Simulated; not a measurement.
Basis sets compared for nido-2,3-C2B4H8 (SiH3 for H, site a on B) (C₂H₁₀B₄Si). The state is a singlet with charge 0. Geometry PBE-D4/def2-SVP. The program on 4 threads of Arm Neoverse V1 on a shared host; times are rough, and most runs start from earlier orbitals.

Cartesian coordinates in Å:
```
B 0.0826 -0.7130 0.0130
B 0.6985 1.9623 0.4434
B 1.0057 0.6407 -0.7234
B -0.6225 0.9194 -0.1746
C -0.5349 -0.0643 1.2658
C -0.2198 1.3133 1.4859
Si -0.4320 -2.4595 -0.8364
H -1.4005 -0.5062 1.7859
H 0.4991 -3.5773 -0.4333
H -0.4240 -2.4016 -2.3431
H -1.8208 -2.8526 -0.3962
H 0.9240 3.1338 0.2632
H 1.5049 0.6962 -1.8188
H -1.6125 1.2453 -0.7779
H -0.8503 1.9063 2.1686
H 1.3958 -0.5065 -0.1026
H 1.8066 1.2638 0.1805
```

Another isomer (singlet) lies 0.04 eV lower at PBE0-D4/def2-TZVP; other spin states weren't run for this one.

Binding counts from free atoms (B doublet, C triplet, Si triplet, H doublet) in the same basis, without a counterpoise term.

| level | functions | energy (Eh) | HOMO (eV) | LUMO (eV) | binding per atom (eV) | wall time |
| --- | --- | --- | --- | --- | --- | --- |
| PBE-D4/def2-SVP | 152 | -470.4826 | -6.69 | -1.60 | 4.07 | 1.9 s |
| PBE0-D4/def2-SVP | 152 | -470.5602 | -7.75 | -0.68 | 4.04 | 2.6 s |

Question: Estimate the rows for PBE-D4/def2-TZVP (with forces), PBE0-D4/def2-TZVP.

Answer: 
| level | functions | energy (Eh) | HOMO (eV) | LUMO (eV) | binding per atom (eV) | wall time |
| --- | --- | --- | --- | --- | --- | --- |
| PBE-D4/def2-TZVP (with forces) | 283 | -470.7693 | -6.73 | -1.68 | 4.03 | 4.7 s |
| PBE0-D4/def2-TZVP | 283 | -470.8412 | -7.74 | -0.74 | 4.00 | 6 s |
